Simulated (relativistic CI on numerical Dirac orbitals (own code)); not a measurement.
**Electric-dipole transitions in Cm17+**

Computed by Dirac-Coulomb-Breit CI, separate exchange-only KLI orbitals for each configuration, a model potential for QED, unscaled Slater integrals (own radial code, finite nucleus).

Configuration list (outside the closed core [Xe] 4f14): 5d10 6s, 5d10 6p, 5d10 5f, 5d10 6d, 5d9 6s 5f, 5d10 6f, 5d9 6s2, 5d10 6g, 5d10 7s, 5d10 5g, 5d9 6s 5g. Double excitations out of closed p, d and f shells are left out; levels of such configurations are missing from the list, as are those of other unlisted configurations, and high levels can miss mixing partners.

```csv
λ vac (nm),Lower,Upper,A (s⁻¹),gf,Branching (%)
7.4550,5d10 6s 2S_1/2 [1],5d9 6s 5f 2P°_3/2 [53],6.42e+12,2.14e+01,100.0
7.4556,5d10 6s 2S_1/2 [1],5d9 6s 5f 2P°_1/2 [52],6.39e+12,1.07e+01,100.0
10.628,5d9 6s 5f 4P°_3/2 [11],5d9 6s 5g 4D_5/2 [58],2.71e+11,2.76e+00,45.2
10.654,5d9 6s 5f 2P°_1/2 [12],5d9 6s 5g 2D_3/2 [62],3.74e+11,2.54e+00,61.8
10.726,5d9 6s 5f 2P°_3/2 [17],5d9 6s 5g 4G_5/2 [69],3.06e+11,3.16e+00,51.1
10.735,5d9 6s 5f 4H°_7/2 [34],5d9 6s 5g 4I_9/2 [81],5.79e+11,1.00e+01,95.5
10.747,5d9 6s 5f 4P°_5/2 [13],5d9 6s 5g 4D_7/2 [61],2.95e+11,4.08e+00,50.1
10.775,5d9 6s 5f 4H°_9/2 [15],5d9 6s 5g 2I_11/2 [63],5.54e+11,1.16e+01,92.3
10.785,5d9 6s 5f 4F°_9/2 [20],5d9 6s 5g 2H_11/2 [72],1.66e+11,3.48e+00,28.2
10.788,5d9 6s 5f 4H°_9/2 [36],5d9 6s 5g 4I_11/2 [82],4.27e+11,8.95e+00,72.1
10.804,5d9 6s 5f 4F°_7/2 [18],5d9 6s 5g 4G_9/2 [64],3.26e+11,5.70e+00,55.1
10.805,5d9 6s 5f 2F°_5/2 [24],5d9 6s 5g 2G_7/2 [74],4.04e+11,5.66e+00,68.0
10.806,5d9 6s 5f 4H°_11/2 [14],5d9 6s 5g 4I_13/2 [60],5.15e+11,1.26e+01,86.4
10.824,5d9 6s 5f 4F°_5/2 [19],5d9 6s 5g 4G_7/2 [67],3.22e+11,4.53e+00,54.3
10.829,5d9 6s 5f 2G°_7/2 [22],5d9 6s 5g 2H_9/2 [71],3.73e+11,6.55e+00,62.8
10.836,5d9 6s 5f 4G°_5/2 [43],5d9 6s 5g 4H_7/2 [90],4.40e+11,6.19e+00,73.9
10.841,5d9 6s 5f 4P°_5/2 [13],5d9 6s 5g 4D_5/2 [58],2.60e+11,2.75e+00,43.3
10.869,5d9 6s 5f 4F°_9/2 [20],5d9 6s 5g 4G_11/2 [68],2.62e+11,5.57e+00,45.1
10.875,5d9 6s 5f 2D°_5/2 [35],5d9 6s 5g 4D_7/2 [80],4.14e+11,5.87e+00,70.5
10.902,5d9 6s 5f 2D°_3/2 [21],5d9 6s 5g 2F_5/2 [65],3.78e+11,4.05e+00,65.4
10.929,5d9 6s 5f 4F°_9/2 [25],5d9 6s 5g 2H_11/2 [72],3.29e+11,7.07e+00,55.8
10.933,5d9 6s 5f 4H°_13/2 [16],5d9 6s 5g 4I_15/2 [59],5.87e+11,1.68e+01,100.0
10.935,5d9 6s 5f 2H°_11/2 [23],5d9 6s 5g 2I_13/2 [66],4.87e+11,1.22e+01,83.3
10.946,5d9 6s 5f 2H°_9/2 [44],5d9 6s 5g 2I_11/2 [88],4.25e+11,9.15e+00,71.8
10.954,5d9 6s 5f 4G°_7/2 [45],5d9 6s 5g 4G_9/2 [87],4.09e+11,7.35e+00,70.5
10.961,5d9 6s 5f 2G°_7/2 [49],5d9 6s 5g 2H_9/2 [93],4.04e+11,7.28e+00,68.9
10.965,5d10 5f 2F°_5/2 [2],5d10 5g 2G_7/2 [40],5.55e+11,8.00e+00,96.5
10.982,5d9 6s 5f 2H°_11/2 [42],5d9 6s 5g 2I_13/2 [84],5.78e+11,1.46e+01,99.7
10.994,5d9 6s 5f 2F°_7/2 [28],5d9 6s 5g 2G_9/2 [77],3.21e+11,5.81e+00,55.2
10.996,5d9 6s 5f 2F°_7/2 [27],5d9 6s 5g 2G_9/2 [73],4.56e+11,8.27e+00,79.3
11.005,5d9 6s 5f 2G°_9/2 [47],5d9 6s 5g 2H_11/2 [89],5.25e+11,1.14e+01,90.6
11.015,5d9 6s 5f 4F°_9/2 [25],5d9 6s 5g 4G_11/2 [68],1.81e+11,3.95e+00,31.1
11.024,5d9 6s 5f 2G°_9/2 [29],5d9 6s 5g 2H_11/2 [76],4.57e+11,9.98e+00,78.7
11.025,5d9 6s 5f 4G°_11/2 [26],5d9 6s 5g 4H_13/2 [70],4.81e+11,1.23e+01,82.9
11.072,5d9 6s 5f 2F°_5/2 [30],5d9 6s 5g 2G_7/2 [75],4.07e+11,5.98e+00,71.5
11.179,5d10 5f 2F°_7/2 [3],5d10 5g 2G_9/2 [38],5.56e+11,1.04e+01,100.0
17.468,5d10 5f 2F°_7/2 [3],5d10 6d 2D_5/2 [7],5.68e+10,1.56e+00,42.4
17.939,5d10 5f 2F°_5/2 [2],5d10 6d 2D_3/2 [6],6.01e+10,1.16e+00,28.0
18.524,5d10 6p 2P°_1/2 [4],5d10 6d 2D_3/2 [6],1.45e+11,2.97e+00,67.4
22.955,5d10 6d 2D_3/2 [6],5d10 6f 2F°_5/2 [50],1.31e+11,6.21e+00,93.9
24.013,5d10 6s 2S_1/2 [1],5d10 6p 2P°_3/2 [5],4.76e+10,1.65e+00,100.0
24.288,5d10 6d 2D_5/2 [7],5d10 6f 2F°_7/2 [51],1.22e+11,8.60e+00,97.1
25.807,5d10 6f 2F°_5/2 [50],5d10 6g 2G_7/2 [54],1.16e+11,9.23e+00,66.8
26.308,5d10 6p 2P°_3/2 [5],5d10 6d 2D_5/2 [7],7.42e+10,4.62e+00,55.4
26.309,5d10 6f 2F°_7/2 [51],5d10 6g 2G_9/2 [55],1.17e+11,1.21e+01,72.0
```

Terms are leading LS components. Brackets give the number of a level in order of energy, since labels repeat. The list gives strong lines, with weight on those to low levels, without lines whose two gauges differ by over a factor of 2.5. Levels whose partners in the same complex of configurations lie outside the list can be far off, and so can their lines. Rates are taken at the computed energies, electric ones in the length gauge.

At this charge transitions that keep the count of f electrons are usually good to a few per cent. Levels that differ in their count of f electrons can be misplaced by several ten thousand cm⁻¹, since the correlation energy of f electrons is missing or only estimated; rates across such gaps can be off by orders of magnitude.

LS names give the leading component of a level, which can be under half, so a name can repeat, a term be missing and a line seem to break the LS rules.

The calculation behind this needed 0.88 s on one thread of Arm Neoverse V2. The host was shared, so the time is rough.
